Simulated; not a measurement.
Values are calculated unless marked as measured or tabulated.
The radium ion Ra2+, configuration [Rn] (the NIST ground configuration). Code: a radial shooting solver on a logarithmic mesh with Libxc functionals. Model: Dirac Kohn-Sham, revPBE, spin-unpolarised, spherical densities, finite nucleus; Fermi nuclear charge, rms radius 5.7211 fm.

Radial electron density D(r) = 4 pi r^2 rho(r):

r (bohr),D(r) (e/bohr)
0.001619,34.16
0.001885,41.18
0.002194,49.24
0.002534,57.86
0.00295,67.89
0.003406,78.14
0.003966,89.42
0.004617,100.7
0.005332,110.9
0.006207,120.4
0.007226,127.7
0.008345,132.1
0.009715,133.4
0.01122,131.7
0.01306,127.4
0.01521,122.1
0.01756,118.3
0.02044,117.8
0.02361,122.5
0.02749,133.2
0.032,147.6
0.03695,160.5
0.04302,168.0
0.05008,165.7
0.05784,155.3
0.06733,141.8
0.07776,135.0
0.09053,139.6
0.1054,152.7
0.1217,161.5
0.1417,154.9
0.165,131.7
0.1905,107.5
0.2218,96.27
0.2561,102.4
0.2982,112.7
0.3471,109.3
0.4009,89.85
0.4667,63.54
0.539,45.34
0.6275,36.71
0.7305,33.21
0.8436,28.85
0.9821,22.05
1.143,15.42
1.32,11.12
1.537,8.523
1.775,6.832
2.067,5.046
2.406,3.218
2.779,1.768
3.235,0.7681
3.766,0.2690
4.349,0.07967
5.063,0.01655
5.847,0.002707
6.807,0.0002716

D(r) has 4 maxima, at r = 0.00956, 0.0448, 0.125, 0.313 bohr, and minima at 0.0193, 0.0797, 0.224 bohr, inside which lie 2.06, 11.00, 30.11 electrons.

Run time: the run behind this took 0.19 s (wall time) on one thread (processor not recorded).
